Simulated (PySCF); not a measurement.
**Diatomics of At with the fourth-period p block**

CCSD(T) with double-zeta basis sets in PySCF, for the lowest determinant that a PBE0 search found; no spin–orbit coupling. De refers to high-spin ground-configuration atoms.

```
 M       basis  reference, frozen orbitals  state (unpaired electrons)  Re (Å)  ωe (cm⁻¹)  De (eV)
Ga    def2-SVP                     RHF, 13      singlet (closed shell)   2.688        197     3.27
Ge  cc-pVDZ-PP                      UHF, 8               doublet (π ↑)   2.656        211     2.46
Se    def2-SVP                     UHF, 13               doublet (π ↑)   2.619        220     1.52
Br    def2-SVP                     RHF, 13      singlet (closed shell)   2.639        223     1.59
```

The shortest bond is that of AtSe (2.619 Å), the longest that of GaAt (2.688 Å).

The rows differ in basis set, which adds steps of its own.

The state changes along the series, so neighbouring rows are not always alike in their bonding.

Correlated steps freeze the inner cores (8 to 13 orbitals); shallow outer-core shells are correlated. Correlated levels converge slowly with the basis: in double zeta they bind strong bonds too weakly, by up to about 1 eV, and carry superposition errors of some tenths. These are scalar-relativistic numbers at best; spin–orbit coupling would shift them, the dissociation energy most. Where the molecule has an RHF reference, its open-shell atoms are computed with UHF. States were picked by a PBE0 search and need not be the measured ground states.
